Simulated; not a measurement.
Calculated with an electronic-structure code (gas phase, PBE0-D4/def2-TZVP geometries, no zero-point term in ΔE). CCSD(T)/CBS adds triple-zeta CCSD(T) − MP2 to the extrapolated MP2 energy (def2 sets, frozen cores). DFT in def2-TZVPP. B3LYP here is the variant with VWN-RPA as its local correlation; programs differ in this. HSE06 is defined as in plane-wave codes. For Se outer-core shells are correlated without core-valence functions, which leaves a few kJ/mol of doubt a bond. Scalar relativity is left out up to krypton. One conformer a species, not always the lowest.

Consider the ligand exchange at a Zn–C bond: `[F][Zn][CH2][SeH]` + `O[SiH3]` → `[F][Zn][O][SiH3]` + `C[SeH]`.

`[F][Zn][CH2][SeH]`:

```xyz
7

F    -2.661    1.796    1.076
Zn   -1.253    0.842    0.665
C     0.300   -0.210    0.251
Se    0.521   -0.325   -1.683
H     1.179    0.260    0.693
H     0.176   -1.211    0.665
H     1.739   -1.153   -1.667
```

`O[SiH3]`:

Z-matrix (Å, degrees):
```
Si
O 1 1.648
H 1 1.489 2 111.7
H 1 1.489 2 111.7 3 120.9
H 1 1.481 2 105.9 3 -119.6
H 2 0.957 1 117.9 3 -60.5
```

`[F][Zn][O][SiH3]`:

```xyz
7

F    -1.357   -3.470   -0.158
Zn   -0.792   -1.867    0.189
O    -0.244   -0.264    0.611
Si    0.435    1.077   -0.015
H     0.594    2.083    1.067
H     1.775    0.783   -0.599
H    -0.412    1.659   -1.094
```

`C[SeH]`:

Z-matrix (Å, degrees):
```
C
Se 1 1.949
H 1 1.088 2 110.6
H 1 1.087 2 110.6 3 -123.3
H 1 1.089 2 106.0 3 118.4
H 2 1.468 1 95.4 3 61.7
```

(1) Is it downhill or uphill in electronic energy at CCSD(T)/CBS, and by how much? (An estimate is asked.)

(2) What do these levels give: r2SCAN-D4, r2SCANh-D4, HSE06-D4, B3LYP, r2SCANh, BHLYP, RPA@PBE/def2-TZVPP, CCSD/def2-TZVPP, CCSD(T)/def2-TZVPP, HF/def2-QZVPP, MP2/CBS(def2), CCSD/CBS(def2)? (Best estimate.)

Largest T1 diagnostic among the species: 0.017.

Answers

(1) The program gave: Downhill: ΔE = -59.7 kJ/mol.

(2) The program gave: r2SCAN-D4 -54.7, r2SCANh-D4 -55.5, HSE06-D4 -49.5, B3LYP -57.2, r2SCANh -55.6, BHLYP -65.6, RPA@PBE/def2-TZVPP -60.2, CCSD/def2-TZVPP -63.8, CCSD(T)/def2-TZVPP -60.3, HF/def2-QZVPP -87.6, MP2/CBS(def2) -56.7, CCSD/CBS(def2) -63.2 kJ/mol.

At CCSD(T), def2-SVP lies −16.8 kJ/mol from the extrapolated value and def2-TZVPP −0.6 kJ/mol. Leaving LDA and LC-ωPBE aside and taking each functional with its dispersion term where it has one, the values, not all of them listed here, spread over 20.5 kJ/mol, from BHLYP-D4 to PBE-D4. LDA lies +5.8 kJ/mol from PBE without D4.

Wall-clock times of runs on species here (6 to 7 atoms): CCSD(T)/def2-SVP single point (2 runs), 0.4 to 1.3 s each on 2 threads; PBE0-D4/def2-TZVPP single point (4 runs), 1 to 3.1 s each on 2 to 4 threads; LC-wPBE/def2-TZVPP single point (2 runs), 2.3 to 2.9 s each on 4 threads; r2SCANh-D4/def2-TZVPP single point (4 runs), 1.9 to 5 s each on 2 to 4 threads; CCSD(T)/def2-TZVPP single point (2 runs), 5.5 to 17 s each on 2 threads; PBE0-D4/def2-TZVP vibrational analysis (4 runs), 22 s to 2.5 min each on 2 to 4 threads. The processor wasn't recorded. The program was a development build.
